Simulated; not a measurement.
Question: Name a neutral molecule of C and H with HOMO energy (PBE/def2-TZVPP) between -5.45 and -5.15 eV and HOMO energy (ωB97M-V/def2-TZVPP) between -8.55 and -8.25 eV (PBE0-D4/def2-TZVP geometry).

Answer: `CC(C)(C)C1C=CC=C1` (-5.29 eV, -8.48 eV); `CC1C=CC=C1` (-5.30 eV, -8.49 eV). Other molecules can fit too; these were computed, each in one conformer that needn't be the lowest.

Wall time of a run on species here: PBE0-D4/def2-TZVP vibrational analysis, 8.7 min. It ran on 4 threads of AMD EPYC. Shared host; development build.
